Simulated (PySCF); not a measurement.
Al(Me)2(OH) cation (C₂H₇AlO), SMILES [CH3][Al]([CH3])[OH] (connectivity only; charge and spin as stated), charge +1, multiplicity 2.

Coordinates come from a ωB97X-D3(BJ)/def2-SVP optimisation. The multiplicity is an assumed one; no other spin state was optimised. The isomer is the one that the SMILES or the coordinates give; other isomers of the formula were not compared. The values are those of a single conformer.

Two levels are set side by side: PBE/def2-TZVP (PySCF) and M06-2X/def2-TZVP (PySCF). Same geometry, gas phase. Differences are taken from unrounded values.

| quantity | M06-2X | PBE | PBE minus M06-2X |
|---|---|---|---|
| α-spin orbital gap (eV) | 9.89 | 5.89 | -4.00 |
| β-spin orbital gap (eV) | 6.36 | 1.99 | -4.37 |
| mean polarisability (bohr³) | 56.8 | 60.1 | 3.3 |

PBE's more diffuse valence density responds more strongly to a field. Differences between two approximate levels are no errors against the true value.

Rough cost on one machine, each run with all the roots and properties that it gave: M06-2X against PBE within a factor of 2.
